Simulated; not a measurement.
Reactions of CH6NO2Ta (`[CH3][Ta](=[NH])([OH])[OH]`).

Isolated molecules relaxed with PBE0-D4/def2-TZVP; ΔE leaves out vibrations. CCSD(T)/CBS adds triple-zeta CCSD(T) − MP2 to the extrapolated MP2 energy (def2 sets, frozen cores). This one scheme is used for every species. Functionals use def2-TZVPP. B3LYP here is the variant with VWN-RPA as its local correlation; programs differ in this. def2 core potentials past Kr. For Ta outer-core shells are correlated without core-valence functions, which leaves a few kJ/mol of doubt a bond. One conformer a species, not always the lowest.

```json
{"reaction": "`[CH3][Ta](=[NH])([OH])[OH]` + `OB(F)[SiH2][SiH3]` → `[NH]=[Ta]([OH])([OH])[F]` + `CB(O)[SiH2][SiH3]`", "CCSD(T)/CBS(def2) (kJ/mol)": "-34"}
{"reaction": "`[CH3][Ta](=[NH])([OH])[OH]` + H–F → `[NH]=[Ta]([OH])([OH])[F]` + CH₄", "CCSD(T)/CBS(def2) (kJ/mol)": "-178"}
{"reaction": "`[CH3][Ta](=[NH])([OH])[OH]` + H₂O → `[NH]=[Ta]([OH])([OH])[OH]` + CH₄", "CCSD(T)/CBS(def2) (kJ/mol)": "?"}
{"reaction": "`[CH3][Ta](=[NH])([OH])[OH]` + HCl → `[CH3][Ta](=[NH])([OH])[Cl]` + H₂O", "CCSD(T)/CBS(def2) (kJ/mol)": "?"}
{"reaction": "`[CH3][Ta](=[NH])([OH])[OH]` + `N[Si](O)(O)F` → `[NH]=[Ta]([NH2])([OH])[OH]` + `C[Si](O)(O)F`", "CCSD(T)/CBS(def2) (kJ/mol)": "-31"}
{"reaction": "`[CH3][Ta](=[NH])([OH])[OH]` + NH₃ → `[NH]=[Ta]([NH2])([OH])[OH]` + CH₄", "CCSD(T)/CBS(def2) (kJ/mol)": "-97"}
{"reaction": "`[CH3][Ta](=[NH])([OH])[OH]` + HCl → `[NH]=[Ta]([OH])([OH])[Cl]` + CH₄", "CCSD(T)/CBS(def2) (kJ/mol)": "-179"}
```

Fill in the missing values. (Best estimate.)

The program gave: `[CH3][Ta](=[NH])([OH])[OH]` + H₂O → `[NH]=[Ta]([OH])([OH])[OH]` + CH₄: -113.4 kJ/mol; `[CH3][Ta](=[NH])([OH])[OH]` + HCl → `[CH3][Ta](=[NH])([OH])[Cl]` + H₂O: -12.1 kJ/mol.

Largest T1 diagnostic: 0.019, for `[NH]=[Ta]([OH])([OH])[F]`.

Wall times of runs on species here (2 to 14 atoms): PBE0-D4/def2-TZVPP single point (15 runs), 0.15 to 6.5 s each on 2 to 4 threads; CCSD(T)/def2-TZVPP single point (15 runs), 0.25 s to 7.2 min each on 2 to 4 threads, plus one NVIDIA H100 GPU for one of the runs. They ran on various AMD EPYC, Arm Neoverse and Intel Xeon processors (where recorded). Some hosts and some GPUs were shared, so the times are rough. The program was a development build.
